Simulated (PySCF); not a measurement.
## UHF on Po⁶¹⁺ (polonium, charge +61)

Configuration: [Ar] 3d5, high-spin 6S determinant. All numbers are calculated (PySCF 2.14, no relativity, point nucleus, in an even-tempered Gaussian basis (16 s from 17 bohr⁻², ratio 2.5; 10 p from 22 bohr⁻², ratio 2.5; 7 d from 22 bohr⁻², ratio 2.5; 4 f from 83 bohr⁻², ratio 2.7; 3 g from 120 bohr⁻², ratio 2.7)).

- Total energy: -17062.716759 hartree
- One-electron energy: -19090.2108 hartree
- Hartree (Coulomb) energy: 2248.1682 hartree
- Exchange energy: -220.6742 hartree
- Kinetic energy: 17066.41577 hartree
- ⟨S²⟩: 8.7501
- ⟨L²⟩: 0.000
- Sum of ⟨r⟩: 2.694 bohr
- Sum of ⟨r²⟩: 0.4469 bohr²

```csv
shell,electrons,mean orbital energy (hartree),"rms radius, mean of both spins (bohr)"
1s α,1,-3230.54510,0.0208
1s β,1,-3230.48943,0.0208
2s α,1,-678.22309,0.0813
2s β,1,-675.92047,0.0813
2p α,3,-659.63336,0.0698
2p β,3,-657.47638,0.0698
3s α,1,-264.03039,0.193
3s β,1,-262.10569,0.193
3p α,3,-256.07479,0.184
3p β,3,-253.45707,0.184
3d α,5,-242.79676,0.158
```

A non-relativistic calculation at this Z misses sizeable relativistic shifts. Spin-orbit coupling, which splits the p, d and f shells strongly at this Z, is absent. Spin-orbit coupling is strong in this species (close to jj coupling), so the high-spin LS determinant is a model state, not a physical level.

Spin-orbit constants ζ (cm⁻¹) from the X2C one-electron operator on these orbitals (non-relativistic here): bare nucleus, nucleus screened by l(l+1)(2l+1)/3 electrons, and screened by the Breit-Pauli mean field of the electrons.

| shell | bare | screened nucleus | mean field |
| --- | --- | --- | --- |
| 2p | 8252000 | 8055000 | 7957000 |
| 3p | 1968000 | 1921000 | 1896000 |
| 3d | 440500 | 388100 | 385600 |
